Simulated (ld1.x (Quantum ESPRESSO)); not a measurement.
Cutoff test, Np, TM

* Element: Np (Z = 93)
* Generator: ld1.x (Quantum ESPRESSO) 7.5
* Type: norm-conserving Troullier–Martins (Kleinman–Bylander form)
* Functional: LDA (PZ)
* Relativity: scalar-relativistic
* Frozen core: [Xe] 4f14 5d10
* Valence charge: 15
* Reference configuration: 5f4 6s2 6p6 6d1 7s0 7p0 (charge +2)
* Partial waves: 6p (bound): rc 2.95 bohr; 6d (bound): rc 3.05 bohr; 5f (bound): rc 1.40 bohr; 6s (bound): rc 2.50 bohr
* Local potential: the s channel
* Core correction: Bessel-smoothed model core inside 1.40 bohr

The pseudo-atom Hamiltonian at the reference potential is diagonalised in spherical Bessel functions j_l(qr) that vanish at 20 bohr, with q² up to the cutoff. All-electron valence levels (Ry): 6p -2.7541, 7p -0.7552, 6d -1.0697, 5f -1.3043, 6s -4.6748, 7s -1.1339.

Problem. How do the lowest levels (Ry) of each channel move with the cutoff, and are there ghosts?

Solution.

```
cutoff (Ry)     p #1     p #2     d #1     d #2     f #1     s #1     s #2     s #3  Σ f·Δε (mRy)
          8  -2.7412  -0.7720  -1.0623  -0.3969  -0.3912  -4.6409  -1.4004  -0.5564        3804.9
         12  -2.7537  -0.7890  -1.0695  -0.3998  -0.4271  -4.6646  -1.4148  -0.5666        3531.9
         18  -2.7540  -0.7901  -1.0697  -0.4000  -0.4586  -4.6733  -1.4186  -0.5673        3386.6
         30  -2.7542  -0.7908  -1.0697  -0.4000  -0.5070  -4.6745  -1.4216  -0.5685        3189.6
         40  -2.7542  -0.7908  -1.0697  -0.4000  -0.6071  -4.6748  -1.4219  -0.5686        2788.5
         50  -2.7542  -0.7909  -1.0697  -0.4000  -0.8238  -4.6748  -1.4220  -0.5686        1921.9
         60  -2.7542  -0.7909  -1.0697  -0.4000  -1.0197  -4.6748  -1.4220  -0.5686        1138.4
         80  -2.7542  -0.7909  -1.0697  -0.4000  -1.2476  -4.6748  -1.4220  -0.5686         226.7
        110  -2.7542  -0.7909  -1.0697  -0.4000  -1.3020  -4.6748  -1.4220  -0.5686           8.8
        140  -2.7542  -0.7909  -1.0697  -0.4000  -1.3042  -4.6748  -1.4220  -0.5686           0.3
        180  -2.7542  -0.7909  -1.0697  -0.4000  -1.3042  -4.6748  -1.4220  -0.5686           0.2
        400  -2.7542  -0.7909  -1.0697  -0.4000  -1.3042  -4.6748  -1.4220  -0.5686           0.0
```

Result: no extra level below or beside the all-electron valence levels (p, d, f, s tested); 10 mRy is reached at 110 Ry and 1 mRy at 140 Ry.

1 of 9 tests not solved or not reliable.

The calculation behind this took 6.8 s of wall time on one thread (processor not recorded).
